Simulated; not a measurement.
Reactions of C₃H₇FS, SMILES `CSC(C)F`.

Gas-phase electronic energies from the program, PBE0-D4/def2-TZVP geometries. CCSD(T)/CBS adds triple-zeta CCSD(T) − MP2 to the extrapolated MP2 energy (def2 sets, frozen cores). This one scheme is used for every species. Functionals use def2-TZVPP. B3LYP here is the variant with VWN-RPA as its local correlation; programs differ in this. Elements past krypton have def2 core potentials. For As, Ge, I outer-core shells are correlated without core-valence functions, which leaves a few kJ/mol of doubt a bond. Scalar relativity is left out up to krypton. Each species was taken in one conformer, which may not be the lowest. Close contacts that the SMILES don't draw, and that count in the energies: S···B 2.24 Å in `CBC(C)=S`.

```
                                                              reaction  HF/CBS(def2) (eV)  B3LYP-D4 (eV)  PBE-D4 (eV)  r2SCAN-D4 (eV)
                                `CSC(C)F` + `OCO` → `CC(F)OCO` + CH₃SH              -0.25          -0.06         0.01           -0.06
                `CSC(C)F` + `C[AsH][SiH3]` → `C[As](C)[SiH3]` + `CSCF`               0.03          -0.01        -0.01            0.02
                           `CSC(C)F` + `OC(Cl)I` → `COC(Cl)I` + `CSCF`               0.53           0.61         0.66            0.69
                           `CSC(C)F` + `CBC=S` → `CBC(C)=S` + `CC(F)S`              -0.36          -0.40        -0.45           -0.44
`CSC(C)F` + `C[NH][GeH]([OH])[Cl]` → `C[NH][GeH]([Cl])[O]C` + `CC(F)S`               0.43           0.48         0.54            0.55
                                     `CSC(C)F` + NH₃ → `CSC(C)N` + H–F               0.05          -0.04        -0.08           -0.02
                                `CSC(C)F` + CH₃NH₂ → `CNC(C)F` + CH₃SH              -0.33          -0.21        -0.17           -0.20
```

Task: Give the CCSD(T)/CBS values in the same order. (An estimate is asked.)

Result: the program gave: -0.03, 0.00, 0.66, -0.37, 0.55, -0.15, -0.19 eV.

Largest T1 diagnostic: 0.019, for `CBC=S`.

Wall times of runs on species here (2 to 14 atoms): PBE-D4/def2-TZVPP single point (19 runs), 0.2 to 7 s each on 2 to 4 threads, plus one NVIDIA H100 GPU for 2 of the runs; PBE0-D4/def2-TZVP vibrational analysis (11 runs), 1.2 s to 4.3 min each on 2 to 4 threads. They ran on various AMD EPYC, Arm Neoverse and Intel Xeon processors (where recorded). Some hosts and some GPUs were shared with other jobs. The program was a development build.
